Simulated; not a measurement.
Harmonic frequencies (cm⁻¹) at PBE0-D4/def2-TZVP from the program: 74, 134, 136, 261, 286, 543, 545, 640, 1993.

(1) Which molecule is it?
A. `[F][Sn]([F])([F])[SH]`
B. `[F][Sn]([F])([I])[I]`
C. `[F][Sn]([F])([F])[Cl]`
D. `[F][SnH]([Br])[Br]`

Answers

(1) D.

Wall-clock times of runs on species here: PBE0-D4/def2-TZVP vibrational analysis (4 runs), 50 s to 1.7 min each. They ran on 4 threads of Arm Neoverse V2 (where recorded). Some shared hosts; development build.
